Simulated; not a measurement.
Consider the ligand exchange at the Si–S bond: `BO[SiH2]SC` + NH₃ → `BO[SiH2]N` + CH₃SH.

Program: an electronic-structure code. Geometries: PBE0-D4/def2-TZVP. ΔE: electronic, gas phase. CBS: MP2 limit from def2 TZ/QZ plus the TZ coupled-cluster correction, frozen cores. This one scheme is used for every species. DFT in def2-TZVPP. One conformer a species, not always the lowest.

Q: Is it downhill or uphill in electronic energy at CCSD(T)/CBS, and by how much? (An estimate is asked.)

A: The calculation gave: Nearly level: ΔE = 0.00 eV.

Q: What do these levels give: r2SCAN-D4, PBE0-D4, r2SCAN, MP2/def2-TZVPP, CCSD(T)/def2-TZVPP, SCS-MP2/def2-QZVPP? (An estimate is asked.)

A: Computed: r2SCAN-D4 0.02, PBE0-D4 0.05, r2SCAN 0.00, MP2/def2-TZVPP 0.00, CCSD(T)/def2-TZVPP -0.03, SCS-MP2/def2-QZVPP -0.04 eV.

Largest T1 diagnostic among the species: 0.012.

The D4 term adds +0.09 eV with B3LYP and +0.05 eV with PBE0; it sums over pairs of atoms, weighted by their polarisabilities, and B3LYP, whose exchange is more repulsive, gets the larger term. In def2-TZVPP, CCSD(T) changes the Hartree–Fock value by +0.16 eV (the triples alone add +0.04 eV) and MP2 changes it by +0.19 eV.

B3LYP here is the variant with VWN-RPA as its local correlation; programs differ in this.

Wall times of runs on species here (4 to 12 atoms): PBE0-D4/def2-TZVPP single point (4 runs), 0.35 to 6 s each; CCSD(T)/def2-TZVPP single point (4 runs), 1.4 s to 5.4 min each. They ran on 2 to 4 threads of various AMD EPYC, Arm Neoverse and Intel Xeon processors. The hosts were shared, and the program was a development build.
